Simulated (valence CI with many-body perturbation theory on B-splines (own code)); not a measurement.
## Cf XXVI: calculated level list

Calculated by configuration interaction combined with many-body perturbation theory (CI+MBPT): five valence electrons over a frozen Dirac-Fock core [Xe] 4f14, a basis of 7 s, 7 p, 8 d, 6 f, 4 g, 1 h functions for each j, with the one-electron correlation potential Σ1, the two-electron term Σ2, the three-electron term Σ3, Breit, model QED; selected CI, second order for the rest, scaled by the run's own slope (own B-spline code, finite nucleus).

No measured spectrum was set against this ion. As an estimate, terms of the open shell hold to 2 to 4 % of their energy, and close levels can change places. Among the levels kept, up to 320 cm⁻¹ of a level comes from second order outside the variational space, and about a tenth of that is noise between levels of different J, which matters for small intervals. Only levels of the ground parity were solved; by the run's estimate the other parity begins above the list, which can be wrong where configurations are misplaced.

Levels 1 to 32 of 32, with energies above the lowest level, (5d3/2^4 5d5/2) J=5/2. "Leading %" is the weight of the configuration and term that name the level; weights of strongly mixed levels are sums over their largest components and can fall short, so below about 35 % the name and the second component can differ from the true leading terms, or belong to a minority configuration. In the jj column 3d3/2^4 stands for four electrons in 3d with j = 3/2. Lifetimes count E1, E2, E3, M1 and M2 decay at the calculated energies, and are blank where another channel may lead or the interval is too uncertain; long ones can be off by a factor of two.

```tsv
No.	Configuration	Term	J	E (eV)	Leading %	g	Lifetime	Leading jj
1	5d⁵	⁴P	5/2	0.000	25	1.301		5d3/2^4 5d5/2 (96 %)
2	5d⁵	⁶S	5/2	12.618	36	1.346	27.8 μs	5d3/2^3 5d5/2^2 (93 %)
3	5d⁵	⁴G	7/2	15.561	32	1.172	54.5 μs	5d3/2^3 5d5/2^2 (99 %)
4	5d⁵	⁴D	3/2	15.908	40	1.164	24.3 μs	5d3/2^3 5d5/2^2 (98 %)
5	5d⁵	²H	11/2	16.287	43	1.109		5d3/2^3 5d5/2^2 (98 %)
6	5d⁵	²G	9/2	17.272	31	1.141	16.3 ms	5d3/2^3 5d5/2^2 (97 %)
7	5d⁵	²D	5/2	18.011	32	1.133	662 μs	5d3/2^3 5d5/2^2 (95 %)
8	5d⁵	⁴P	1/2	18.730	40	1.776	2.84 ms	5d3/2^3 5d5/2^2 (92 %)
9	5d⁵	²F	7/2	19.124	40	1.073	1.14 ms	5d3/2^3 5d5/2^2 (98 %)
10	5d⁵	²D	3/2	23.056	61	0.795	206 μs	5d3/2^3 5d5/2^2 (91 %)
11	5d⁵	⁶S	5/2	28.041	34	1.314	12.5 μs	5d3/2^2 5d5/2^3 (92 %)
12	5d⁵	⁴D	7/2	30.113	52	1.217	22.8 μs	5d3/2^2 5d5/2^3 (99 %)
13	5d⁵	²I	11/2	30.608	50	1.095	33.6 μs	5d3/2^2 5d5/2^3 (99 %)
14	5d⁵	⁴G	9/2	30.926	62	1.149	33.9 μs	5d3/2^2 5d5/2^3 (97 %)
15	5d⁵	⁴D	1/2	31.618	77	0.478	18.3 μs	5d3/2^2 5d5/2^3 (98 %)
16	5d⁵	²I	13/2	32.159	100	1.075	162 μs	5d3/2^2 5d5/2^3 (100 %)
17	5d⁵	⁴P	3/2	32.268	53	1.176	12.6 μs	5d3/2^2 5d5/2^3 (97 %)
18	5d⁵	²F	5/2	32.467	42	1.019	23.0 μs	5d3/2^2 5d5/2^3 (97 %)
19	5d⁵	²H	9/2	34.086	52	1.111	18.7 μs	5d3/2^2 5d5/2^3 (99 %)
20	5d⁵	²G	7/2	34.472	61	0.990	63.6 μs	5d3/2^2 5d5/2^3 (99 %)
21	5d⁵	⁴F	5/2	34.753	64	1.054	18.3 μs	5d3/2^2 5d5/2^3 (98 %)
22	5d⁵	²D	3/2	34.947	84	0.863	44.9 μs	5d3/2^2 5d5/2^3 (91 %)
23	5d⁵	⁴P	1/2	36.280	44	1.769	23.8 μs	5d3/2^2 5d5/2^3 (87 %)
24	5d⁵	²G	7/2	36.562	47	1.039	34.0 μs	5d3/2^2 5d5/2^3 (96 %)
25	5d⁵	²G	9/2	38.547	79	1.107	60.8 μs	5d3/2^2 5d5/2^3 (97 %)
26	5d⁵	²P	3/2	41.746	74	1.189	55.7 μs	5d3/2^2 5d5/2^3 (97 %)
27	5d⁵	²D	5/2	42.726	77	1.198	29.8 μs	5d3/2^2 5d5/2^3 (92 %)
28	5d⁵	⁴P	5/2	46.021	34	1.230	7.82 μs	5d3/2 5d5/2^4 (94 %)
29	5d⁵	²F	7/2	48.188	29	1.191	11.4 μs	5d3/2 5d5/2^4 (99 %)
30	5d⁵	⁴D	3/2	48.786	30	0.998	9.16 μs	5d3/2 5d5/2^4 (98 %)
31	5d⁵	²H	11/2	48.958	55	1.076	14.2 μs	5d3/2 5d5/2^4 (99 %)
32	5d⁵	²G	9/2	50.344	53	1.119	16.1 μs	5d3/2 5d5/2^4 (97 %)
```

The ionisation energy to 5d⁴ ³P0 of the next ion comes out as 695.61 eV (NIST: 695 ± 4 eV (theoretical)). All 32 levels together are meant to be complete up to 50.923 eV.

The run behind this took 3.4 min of wall time on one thread of Arm Neoverse V1. The host was shared, so the time is rough.
